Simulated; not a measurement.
Co(GeMe3)(CO)4 (C₇H₉CoGeO₄) was relaxed with r2SCAN-D4 (def2-SVP) in these states: neutral singlet, neutral triplet. The geometries follow in no particular order.

A:

```tsv
atom	x (Å)	y (Å)	z (Å)
Co1	-1.3302	1.1249	-0.0159
Ge2	0.5469	-0.4622	0.0067
C3	1.4062	-0.4725	-1.7537
C4	1.8418	0.0881	1.3697
C5	-0.1264	-2.2545	0.4218
H6	2.2418	-1.1916	-1.7422
H7	1.8053	0.5217	-2.0028
H8	0.6957	-0.7763	-2.5365
H9	2.2317	1.0946	1.1583
H10	1.3844	0.0874	2.3700
H11	2.6863	-0.6206	1.3712
H12	-0.6171	-2.2725	1.4060
H13	-0.8453	-2.5909	-0.3397
H14	0.7195	-2.9613	0.4401
C15	-2.6856	2.2739	-0.0311
O16	-3.5607	3.0161	-0.0408
C17	-1.8946	0.0318	-1.2886
O18	-2.2673	-0.6768	-2.1175
C19	-0.0246	2.2518	-0.4148
O20	0.8211	2.9898	-0.6759
C21	-1.4672	0.5766	1.6616
O22	-1.5618	0.2226	2.7542
```

B:

Cartesian coordinates in Å:
```
Co 0.369 0.534 -1.657
Ge -0.113 -0.216 0.647
C -1.460 -1.646 0.690
C 1.574 -0.885 1.402
C -0.797 1.245 1.770
H -1.687 -1.890 1.740
H -1.103 -2.558 0.191
H -2.395 -1.323 0.205
H 1.957 -1.730 0.811
H 2.333 -0.090 1.426
H 1.395 -1.231 2.433
H -0.047 2.038 1.909
H -1.703 1.690 1.331
H -1.060 0.839 2.760
C 1.045 0.989 -3.295
O 1.337 1.317 -4.353
C -1.397 0.978 -1.757
O -2.515 1.232 -1.749
C 0.344 -1.364 -1.960
O 0.850 -2.396 -1.826
C 1.119 2.019 -0.698
O 1.953 2.448 -0.020
```

Q: Judge from the bond lengths which geometry belongs to which state (an estimate).

A: A is the neutral singlet (Co1–C19 1.770 Å, Co1–C21 1.770 Å, Co1–C17 1.770 Å); B is the neutral triplet (Co1–C19 1.923 Å, Co1–C21 1.920 Å, Co1–C17 1.823 Å).

The restricted singlet is unstable towards broken spin symmetry in Hartree–Fock (as tested in another run); at r2SCAN-D4/def2-SVP this wasn't settled. At PBE0-D4/def2-TZVP a singlet lies 1.90 eV below the neutral triplet.

Of two timed runs behind this (r2SCAN-D4/def2-SVP relaxation; inputs of 22 atoms), the shorter took 12 s of wall time and the longer 82 s, on one NVIDIA H100 GPU, with 2 threads of AMD EPYC 7R13. Launch command: `dft run in.yaml --threads 2 --pin off --events-out ev --progress --plain --max-ram 22528MiB --backend cuda --devices 0, --max-vram 18GiB`. The hosts and some GPUs were shared, so the times are rough. The program was a development build.
